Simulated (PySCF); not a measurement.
Species: C₄H₆F₂O.
Cartesian coordinates in Å at the PBE0-D3(BJ)/def2-SVP level; atoms count from 1:
```xyz
13
C4H6F2O angstrom
C     -2.1172   -0.0391    0.0372
O     -0.9674   -0.6212   -0.5543
C     -0.0995    0.2389   -1.0840
F     -0.5940    0.9962   -2.0630
C      1.1834    0.3270   -0.7169
C      1.8368   -0.4415    0.3674
F      1.9884    1.1538   -1.3974
H     -2.7254   -0.8644    0.4266
H     -1.8331    0.6317    0.8660
H     -2.7018    0.5260   -0.7044
H      2.3059    0.2403    1.0950
H      1.1044   -1.0718    0.8859
H      2.6323   -1.0878   -0.0384
```

Computed with core-valence-separated Tamm–Dancoff BHandHLYP/aug-pcX-1 (pcseg-1 on H) in PySCF, non-relativistic, gas phase, PBE0-D3(BJ)/def2-SVP geometry. No empirical shift is added; at this level the pattern usually sits a few eV under experiment.

The lowest roots of each edge with f over 0.003 (five at most, numbered afresh; weaker and dark ones are left out), with transition dipoles (au) in the frame of the coordinates:

```csv
root,edge,E (eV),μx,μy,μz
1,C,285.56,-0.0203,0.0714,0.0610
2,C,285.81,-0.0168,0.0106,-0.0237
3,C,286.26,0.0160,-0.0369,-0.0333
4,C,286.62,-0.0539,-0.0365,0.0111
5,C,286.68,0.0283,-0.0750,-0.0702
6,O,534.33,0.0267,-0.0241,-0.0114
7,O,534.69,-0.0142,-0.0184,-0.0076
8,O,534.94,0.0090,-0.0191,-0.0162
9,O,535.77,-0.0018,0.0089,-0.0132
10,O,536.50,-0.0325,-0.0064,0.0132
11,F,686.05,0.0248,0.0227,-0.0192
12,F,686.43,-0.0128,0.0154,-0.0283
13,F,686.81,-0.0055,0.0172,0.0153
14,F,687.02,-0.0087,0.0195,0.0143
15,F,687.40,-0.0211,-0.0161,0.0090
```

Question: What are the oscillator strengths?

Answer: f = (2/3) ΔE |μ|², with ΔE in hartree (27.2114 eV):

```json
{"root": "1", "ΔE (Eh)": "10.4943", "|μ|² (au)": "0.009231", "f": "0.065", "core hole on": "C5"}
{"root": "2", "ΔE (Eh)": "10.5035", "|μ|² (au)": "0.000956", "f": "0.007", "core hole on": "C6"}
{"root": "3", "ΔE (Eh)": "10.5199", "|μ|² (au)": "0.002727", "f": "0.019", "core hole on": "C6"}
{"root": "4", "ΔE (Eh)": "10.5330", "|μ|² (au)": "0.004361", "f": "0.031", "core hole on": "C6"}
{"root": "5", "ΔE (Eh)": "10.5353", "|μ|² (au)": "0.011354", "f": "0.080", "core hole on": "C3"}
{"root": "6", "ΔE (Eh)": "19.6364", "|μ|² (au)": "0.001424", "f": "0.019", "core hole on": "O2"}
{"root": "7", "ΔE (Eh)": "19.6494", "|μ|² (au)": "0.000598", "f": "0.008", "core hole on": "O2"}
{"root": "8", "ΔE (Eh)": "19.6586", "|μ|² (au)": "0.000708", "f": "0.009", "core hole on": "O2"}
{"root": "9", "ΔE (Eh)": "19.6893", "|μ|² (au)": "0.000257", "f": "0.003", "core hole on": "O2"}
{"root": "10", "ΔE (Eh)": "19.7159", "|μ|² (au)": "0.001271", "f": "0.017", "core hole on": "O2"}
{"root": "11", "ΔE (Eh)": "25.2118", "|μ|² (au)": "0.001499", "f": "0.025", "core hole on": "F7"}
{"root": "12", "ΔE (Eh)": "25.2257", "|μ|² (au)": "0.001202", "f": "0.020", "core hole on": "F4"}
{"root": "13", "ΔE (Eh)": "25.2399", "|μ|² (au)": "0.000560", "f": "0.009", "core hole on": "F7"}
{"root": "14", "ΔE (Eh)": "25.2474", "|μ|² (au)": "0.000660", "f": "0.011", "core hole on": "F4"}
{"root": "15", "ΔE (Eh)": "25.2613", "|μ|² (au)": "0.000785", "f": "0.013", "core hole on": "F7"}
```

Question: Molecules are fixed in this frame and the field points along (0, 1, 1)/√2. What effective strengths 3 f cos²θ do the roots have (θ between field and μ)?

Answer: root 1 (C5): 0.184, root 2 (C6): 0.002, root 3 (C6): 0.052, root 4 (C6): 0.007, root 5 (C3): 0.222, root 6 (O2): 0.025, root 7 (O2): 0.013, root 8 (O2): 0.024, root 9 (O2): 0.000, root 10 (O2): 0.001, root 11 (F7): 0.000, root 12 (F4): 0.004, root 13 (F7): 0.027, root 14 (F4): 0.029, root 15 (F7): 0.001. Root 5 is the strongest. Averaged over all orientations cos²θ is 1/3, which gives f back.

On an Intel Xeon at 2.50 GHz with one thread, no GPU (shared host), this took 70 s and 1.0 GiB of memory at its peak.

One conformer stands for the species.
